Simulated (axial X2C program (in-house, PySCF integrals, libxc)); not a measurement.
**NaAt: cheaper levels and CCSD(T), 2c**

Computed with an axial X2C code built on PySCF integrals. Two-component (2c) means X2C with spin–orbit coupling and atomic mean-field two-electron Coulomb and Gaunt terms. Basis: At dyall-cv3z [12s14p10d5f1g], Na dyall-cv3z [9s8p5d2f] (cores contracted in-house); Gaussian nuclei, density fitting, unrestricted open shells. Masses: At 209.987 u, Na 22.990 u.

State: Ω = 0 (closed shell); fragments At + Na.

```json
{"level": "PBE0", "Re (Å)": "2.813", "ωe (cm⁻¹)": "228.9", "De (eV)": "2.24"}
{"level": "HF", "Re (Å)": "2.849", "ωe (cm⁻¹)": "227.1", "De (eV)": "1.39"}
{"level": "MP2", "Re (Å)": "2.849", "ωe (cm⁻¹)": "226.6", "De (eV)": "2.23"}
{"level": "CCSD", "Re (Å)": "2.849", "ωe (cm⁻¹)": "226.6", "De (eV)": "2.17"}
```

Correlated methods: 8 electrons correlated (number of frozen shells: At 5 s, 4 p, 3 d, 1 f; Na 2 s, 1 p), 254 virtual spin orbitals or spinors in MP2, 80 natural virtuals in coupled cluster.

CCSD(T), same Hamiltonian and basis:

Re = 2.850 Å, ωe = 226.0 cm⁻¹, De = 2.22 eV; T1 = 0.006 (Lee–Taylor normalisation).

Give the differences from CCSD(T) in the columns below.



| level | ΔRe (Å) | Δωe (cm⁻¹) | ΔDe (eV) |
| --- | --- | --- | --- |
| PBE0 | -0.037 | 2.9 | 0.02 |
| HF | -0.001 | 1.1 | -0.83 |
| MP2 | -0.001 | 0.6 | 0.01 |
| CCSD | -0.001 | 0.6 | -0.05 |

The state is one determinant whose occupation by symmetry is held fixed; it was picked as the lowest of a PBE0 search that is not exhaustive. The closed shell is kept restricted, so the energy runs too high when the bond is stretched far. Dissociation energies refer to the lowest single-determinant-based atoms at the same level and basis. CCSD and (T) use frozen natural virtuals with an MP2 correction for the truncation; (T) itself is uncorrected, so its De runs slightly low. The functionals have no current-density term, which raises determinants with orbital currents, atoms included. With the outer-core shells frozen, correlated bond lengths of heavy atoms tend to come out a few hundredths of an ångström too long.

Run times: 4 timed runs behind this (inputs of 2 atoms) needed 5.7 to 15 s of wall time each, on one thread of Arm Neoverse V1. The hosts were shared with other jobs, which can slow a run.
